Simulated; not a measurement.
Input and output for `O=Cc1ccc(C(=O)c2ccccc2)cc1`.

```yaml
crystal:
  periodic: [false, false, false]
  atoms:
    - {symbol: O, position_ang: [5.339943, 1.086067, -0.214333]}
    - {symbol: C, position_ang: [4.827594, 0.009686, -0.426133]}
    - {symbol: C, position_ang: [3.364949, -0.221590, -0.494592]}
    - {symbol: C, position_ang: [2.476604, 0.849796, -0.304423]}
    - {symbol: C, position_ang: [1.103219, 0.631314, -0.356685]}
    - {symbol: C, position_ang: [0.599954, -0.659335, -0.614999]}
    - {symbol: C, position_ang: [-0.867256, -0.943384, -0.770036]}
    - {symbol: O, position_ang: [-1.231820, -1.824983, -1.532833]}
    - {symbol: C, position_ang: [-1.867533, -0.145815, 0.004239]}
    - {symbol: C, position_ang: [-1.582200, 0.430575, 1.255040]}
    - {symbol: C, position_ang: [-2.582606, 1.098765, 1.964976]}
    - {symbol: C, position_ang: [-3.868480, 1.208738, 1.427173]}
    - {symbol: C, position_ang: [-4.161965, 0.629941, 0.185837]}
    - {symbol: C, position_ang: [-3.171857, -0.055495, -0.514442]}
    - {symbol: C, position_ang: [1.493355, -1.721889, -0.836650]}
    - {symbol: C, position_ang: [2.866239, -1.507229, -0.761208]}
    - {symbol: H, position_ang: [5.450333, -0.911736, -0.590028]}
    - {symbol: H, position_ang: [2.894208, 1.843735, -0.119667]}
    - {symbol: H, position_ang: [0.411154, 1.467415, -0.224958]}
    - {symbol: H, position_ang: [-0.583523, 0.330073, 1.688811]}
    - {symbol: H, position_ang: [-2.358133, 1.531916, 2.943883]}
    - {symbol: H, position_ang: [-4.648211, 1.740673, 1.980245]}
    - {symbol: H, position_ang: [-5.170383, 0.710418, -0.230402]}
    - {symbol: H, position_ang: [-3.381300, -0.535853, -1.473966]}
    - {symbol: H, position_ang: [1.080382, -2.706925, -1.068961]}
    - {symbol: H, position_ang: [3.567343, -2.334867, -0.915869]}
basis:
  gaussian: {orbitals: STO-3G}
hamiltonian: {xc: {name: PBEsol}}
scf: {omitted_lower_state_checks: [starts]}
output: {forces: true}
```

```sh
$ dft run in.yaml --threads 4 --pin off --events-out ev --progress --plain --max-ram 9574MiB
```

Output, abridged:

```
Functional definition: PBEsol
1293 factors; integrals over basis functions are off by at most 4.7e-5 eV
mean field evaluation 1: about -18439.0986 eV, gradient 2.8e1 eV
mean field evaluation 2: about -18419.0743 eV, gradient 9.3e1 eV
mean field evaluation 4: about -18441.1041 eV, gradient 7.4e0 eV
mean field evaluation 8: about -18440.7756 eV, gradient 3.7e-1 eV
mean field evaluation 16: about -18440.7762 eV, gradient 3.2e-4 eV
mean field -18440.77622712 eV, -677.6860267397 hartree, gradient 4.7e-5 eV, S^2 0.000000; 0 other end points of the search recorded, 0 dependent functions left out
reference -18440.77626584 eV, -677.6860281627 hartree; 55, 55 occupied and 35, 35 virtual orbitals, 1293 factors
Total energy: -18440.77626584 eV, -677.6860281627 hartree
Atom 0 at     5.339943     1.086067    -0.214333 Å, force     2.093256     4.538314     0.893154 eV/Å
Atom 1 at     4.827594     0.009686    -0.426133 Å, force    -0.582279    -3.419265    -0.653431 eV/Å
Atom 2 at     3.364949    -0.221590    -0.494592 Å, force    -0.549233    -0.367660    -0.068050 eV/Å
Atom 3 at     2.476604     0.849796    -0.304423 Å, force    -0.000249     0.110293     0.017470 eV/Å
Atom 4 at     1.103219     0.631314    -0.356685 Å, force    -0.165710     0.186157     0.019137 eV/Å
Atom 5 at     0.599954    -0.659335    -0.614999 Å, force     0.459402     0.417782     0.328430 eV/Å
Atom 6 at    -0.867256    -0.943384    -0.770036 Å, force     0.918113     1.983160     1.685468 eV/Å
Atom 7 at    -1.231820    -1.824983    -1.532833 Å, force    -1.431082    -3.372632    -2.908145 eV/Å
Atom 8 at    -1.867533    -0.145815     0.004239 Å, force    -0.212297     0.554826     0.519154 eV/Å
Atom 9 at    -1.582200     0.430575     1.255040 Å, force     0.137972    -0.018245     0.088303 eV/Å
Atom 10 at    -2.582606     1.098765     1.964976 Å, force     0.068075     0.096988     0.219578 eV/Å
Atom 11 at    -3.868480     1.208738     1.427173 Å, force    -0.212586     0.139512     0.111375 eV/Å
Atom 12 at    -4.161965     0.629941     0.185837 Å, force    -0.325336     0.045918    -0.070682 eV/Å
Atom 13 at    -3.171857    -0.055495    -0.514442 Å, force     0.000208    -0.011636    -0.090068 eV/Å
Atom 14 at     1.493355    -1.721889    -0.836650 Å, force     0.019910    -0.116549    -0.000971 eV/Å
Atom 15 at     2.866239    -1.507229    -0.761208 Å, force     0.092124    -0.296221    -0.073342 eV/Å
Atom 16 at     5.450333    -0.911736    -0.590028 Å, force    -0.003855    -0.620082    -0.118665 eV/Å
Atom 17 at     2.894208     1.843735    -0.119667 Å, force     0.177776     0.408860     0.085028 eV/Å
Atom 18 at     0.411154     1.467415    -0.224958 Å, force    -0.296871     0.273726     0.066492 eV/Å
Atom 19 at    -0.583523     0.330073     1.688811 Å, force     0.376101    -0.041650     0.098509 eV/Å
Atom 20 at    -2.358133     1.531916     2.943883 Å, force     0.066793     0.163832     0.338193 eV/Å
Atom 21 at    -4.648211     1.740673     1.980245 Å, force    -0.274496     0.181617     0.188117 eV/Å
Atom 22 at    -5.170383     0.710418    -0.230402 Å, force    -0.353437     0.029575    -0.132805 eV/Å
Atom 23 at    -3.381300    -0.535853    -1.473966 Å, force    -0.081015    -0.200645    -0.398336 eV/Å
Atom 24 at     1.080382    -2.706925    -1.068961 Å, force    -0.180750    -0.417544    -0.094799 eV/Å
Atom 25 at     3.567343    -2.334867    -0.915869 Å, force     0.259468    -0.248432    -0.049114 eV/Å
Dipole moment:    -0.236189     0.012595     0.173981 e Å
Checks for a lower state left out: starts
```

Run time 3.2 s (4 threads of Arm Neoverse V1 on a shared host).
